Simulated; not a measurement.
Reaction (formal loss of a carbene): `C[NH][Ga]([CH3])[CH3]` → `[CH2]` (triplet) + `[CH3][Ga]([CH3])[NH2]`

Computed with an electronic-structure code on PBE0-D4/def2-TZVP structures; ΔE is electronic, products minus reactants. CCSD(T)/CBS adds triple-zeta CCSD(T) − MP2 to the extrapolated MP2 energy (def2 sets, frozen cores). This one scheme is used for every species. DFT in def2-TZVPP. HSE06 is defined as in plane-wave codes. Triplets are unrestricted, without spin–orbit coupling. For Ga outer-core shells are correlated without core-valence functions, which leaves a few kJ/mol of doubt a bond. Scalar relativity is left out up to krypton. Each species was taken in one conformer, which may not be the lowest.

`C[NH][Ga]([CH3])[CH3]`:

Z-matrix (Å, degrees):
```
C
N 1 1.442
H 1 1.093 2 109.9
H 1 1.098 2 112.7 3 119.2
H 1 1.098 2 112.7 3 -119.1
Ga 2 1.827 1 127.8 3 -0.0
H 2 1.008 1 112.9 3 180.0
C 6 1.968 2 116.1 1 0.0
C 6 1.966 2 116.6 1 -180.0
H 8 1.093 6 110.6 2 59.8
H 8 1.091 6 111.7 2 -179.7
H 8 1.093 6 110.7 2 -59.1
H 9 1.093 6 110.6 2 -121.5
H 9 1.091 6 111.8 2 -0.7
H 9 1.093 6 110.6 2 120.0
```

`[CH2]` (triplet):

Cartesian coordinates in Å:
```
C -0.075 0.114 0.240
H -0.777 0.319 -0.553
H 0.852 -0.434 0.313
```

`[CH3][Ga]([CH3])[NH2]`:

Z-matrix (Å, degrees):
```
C
Ga 1 1.967
H 1 1.091 2 111.8
H 1 1.093 2 110.6 3 120.7
H 1 1.093 2 110.6 3 -120.8
C 2 1.967 1 126.1 3 179.4
N 2 1.824 1 117.0 3 -0.5
H 6 1.093 2 110.6 1 -60.0
H 6 1.093 2 110.6 1 58.5
H 6 1.091 2 111.7 1 179.3
H 7 1.006 2 124.2 1 -179.9
H 7 1.006 2 124.2 1 -0.1
```

Q: Is it downhill or uphill in electronic energy at CCSD(T)/CBS, and by how much? (An estimate is asked.)

A: The calculation gave: Uphill: ΔE = +394.0 kJ/mol.

Q: What do these levels give: B97M-V, HSE06-D4, CAM-B3LYP-D4, PBE0, CAM-B3LYP, HF/def2-SVP? (An estimate is asked.)

A: The calculation gave: B97M-V 394.5, HSE06-D4 393.9, CAM-B3LYP-D4 393.7, PBE0 387.5, CAM-B3LYP 387.5, HF/def2-SVP 263.0 kJ/mol.

Largest T1 diagnostic among the species: 0.012.

From r2SCAN to r2SCAN0 (25 % exact exchange), in def2-TZVPP and without D4, ΔE moves by −5.3 kJ/mol. Leaving LDA and LC-ωPBE aside and taking each functional with its dispersion term where it has one, the values, not all of them listed here, spread over 39.0 kJ/mol, from r2SCAN0-D4 to ωB97X-V. LDA lies +73.4 kJ/mol from PBE without D4. At CCSD(T), def2-SVP lies −6.6 kJ/mol from the extrapolated value and def2-TZVPP −9.2 kJ/mol.

Wall times of runs on species here (3 to 15 atoms): LC-wPBE/def2-TZVPP single point (2 runs), 0.55 to 5.5 s each on 2 threads, plus one NVIDIA H100 GPU for one of the runs; CCSD(T)/def2-SVP single point (3 runs), 0.46 to 8.5 s each on 2 to 4 threads, plus one NVIDIA H100 GPU for one of the runs; B3LYP-D4/def2-TZVPP single point (3 runs), 0.66 to 7 s each on 2 to 4 threads, plus one NVIDIA H100 GPU for one of the runs; PBE0-D4/def2-TZVP vibrational analysis (3 runs), 1.9 s to 3 min each on 2 to 4 threads, plus one NVIDIA H100 GPU for one of the runs. The processor was AMD EPYC 7R13 (where recorded). Some hosts and some GPUs were shared, so the times are rough. The program was a development build.
